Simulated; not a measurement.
`[BH]1[O][GeH2]1` and `[OH][GeH]1[BH][O]1` differ in one atom or group.

PBE0-D4/def2-TZVP geometries, multiplicity 1. Each molecule was computed in one conformer, which needn't be the lowest.

Scalar relativity is left out up to krypton.

```tsv
property	`[BH]1[O][GeH2]1`
HOMO energy (PBE/def2-TZVPP) / eV	-5.98
size of the dipole moment (B3LYP/def2-TZVPP) / D	1.56
LUMO energy (B3LYP/def2-TZVPP) / eV	-1.49
HOMO energy (PBE0/def2-TZVPP) / eV	-7.03
ideal-gas entropy at 298 K and 1 bar (rigid rotor, harmonic PBE0-D4/def2-TZVP) / J/(mol·K)	281
LUMO energy (PBE0/def2-TZVPP) / eV	-1.25
```

(1) What does the change do to each property? (An estimate is asked.)

Results:

(1) The calculation gave: 
| property | `[OH][GeH]1[BH][O]1` | shift |
| --- | --- | --- |
| HOMO energy (PBE/def2-TZVPP) / eV | -6.04 | -0.06 |
| size of the dipole moment (B3LYP/def2-TZVPP) / D | 1.49 | -0.07 |
| LUMO energy (B3LYP/def2-TZVPP) / eV | -1.50 | -0.01 |
| HOMO energy (PBE0/def2-TZVPP) / eV | -7.12 | -0.09 |
| ideal-gas entropy at 298 K and 1 bar (rigid rotor, harmonic PBE0-D4/def2-TZVP) / J/(mol·K) | 315 | 34 |
| LUMO energy (PBE0/def2-TZVPP) / eV | -1.26 | -0.01 |

The zero-point energy changes by 16.3 kJ/mol with +3 modes. Dipoles are sizes alone; their direction can turn.

B3LYP here is the variant with VWN-RPA as its local correlation; programs differ in this.

Wall-clock times of runs on species here (6 to 7 atoms): PBE0-D4/def2-TZVPP single point (2 runs), 1.7 to 2.5 s each; PBE0-D4/def2-TZVP relaxation (2 runs), 16 to 34 s each; PBE0-D4/def2-TZVP vibrational analysis (2 runs), 43 to 87 s each. They ran on 2 threads of AMD EPYC 7B13 or Arm Neoverse V2. The hosts were shared, so the times are rough. The program was a development build.
